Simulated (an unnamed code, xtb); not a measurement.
## C8H4O: 4 structures ranked

4 gas-phase structures of C8H4O, from a drawn sample of its isomers (lower ones may exist). Each was relaxed with GFN2-xTB:

A. `C#Cc1ccoc1C#C`, a singlet
B. `C#Cc1ccc(C#C)o1`, a singlet
C. `C#CC#CC1=COC1=C`, a singlet
D. a singlet given by its coordinates

D (Å):

```yaml
atoms:
  - { symbol: C, position_ang: [-3.0861, -3.4792, -1.3554] }
  - { symbol: C, position_ang: [-2.4387, -2.6347, -0.7852] }
  - { symbol: C, position_ang: [-1.7137, -1.6983, -0.1404] }
  - { symbol: C, position_ang: [-1.0601, -0.8518, 0.4438] }
  - { symbol: C, position_ang: [-0.3415, 0.0768, 1.0982] }
  - { symbol: C, position_ang: [0.3175, 0.9241, 1.6693] }
  - { symbol: C, position_ang: [1.0737, 1.9049, 2.3855] }
  - { symbol: C, position_ang: [1.9590, 2.7394, 1.4906] }
  - { symbol: O, position_ang: [1.0015, 2.0410, 3.5843] }
  - { symbol: H, position_ang: [-3.6508, -4.2085, -1.8539] }
  - { symbol: H, position_ang: [1.3541, 3.2369, 0.7346] }
  - { symbol: H, position_ang: [2.4902, 3.4784, 2.0846] }
  - { symbol: H, position_ang: [2.6728, 2.0948, 0.9803] }
```

Close contacts (Å): C1–C2 1.21, C2–C3 1.35, C3–C4 1.22, C4–C5 1.34, C5–C6 1.22, C6–C7 1.43, C7–C8 1.51, C7–O9 1.21, C1–H10 1.05, C8–H11 1.09, C8–H12 1.09, C8–H13 1.09.

Estimate their order in r2SCAN-D4/def2-SVP energy at these geometries, lowest first.

Calculated order at r2SCAN-D4/def2-SVP: B (0.0), A (0.5), D (21.1), C (36.2) kcal/mol. Less than 1 kcal/mol parts B and A, so the order within that pair means little.

Energies above the lowest of each column, in kcal/mol; the last columns are at B3LYP/def2-SVP geometries and were run for some of them only (a dash: not run or not comparable):

```json
{"structure": "B", "GFN2-xTB": "0.0", "HF/STO-3G": "0.0", "r2SCAN-D4/def2-SVP": "0.0", "B3LYP/def2-SVP": "0.0", "CCSD(T)/def2-SVP + ΔMP2/def2-TZVPP": "0.2"}
{"structure": "A", "GFN2-xTB": "0.1", "HF/STO-3G": "0.0", "r2SCAN-D4/def2-SVP": "0.5", "B3LYP/def2-SVP": "0.7", "CCSD(T)/def2-SVP + ΔMP2/def2-TZVPP": "0.0"}
{"structure": "D", "GFN2-xTB": "34.6", "HF/STO-3G": "42.4", "r2SCAN-D4/def2-SVP": "21.1", "B3LYP/def2-SVP": "18.0", "CCSD(T)/def2-SVP + ΔMP2/def2-TZVPP": "22.5"}
{"structure": "C", "GFN2-xTB": "41.4", "HF/STO-3G": "49.0", "r2SCAN-D4/def2-SVP": "36.2", "B3LYP/def2-SVP": "–", "CCSD(T)/def2-SVP + ΔMP2/def2-TZVPP": "–"}
```

CCSD(T)/def2-SVP + ΔMP2/def2-TZVPP has A and B within 1 kcal/mol of each other at the bottom, and every level picks one of them. CCSD(T)/def2-SVP + ΔMP2/def2-TZVPP orders those it was run on as A (0.0), B (0.2), D (22.5) kcal/mol. Less than 1 kcal/mol parts A and B, so the order within that pair means little. Frequencies (GFN2-xTB) were run for A, B, D alone. ΔMP2 is the change of the MP2 energy from the smaller to the larger basis.

Over these structures GFN2-xTB departs from r2SCAN-D4/def2-SVP by 4.8 kcal/mol on average once a common shift is removed. The r2SCAN-D4/def2-SVP energy: about 2.1 s on a shared host (unnamed code, xtb 6.7.1).
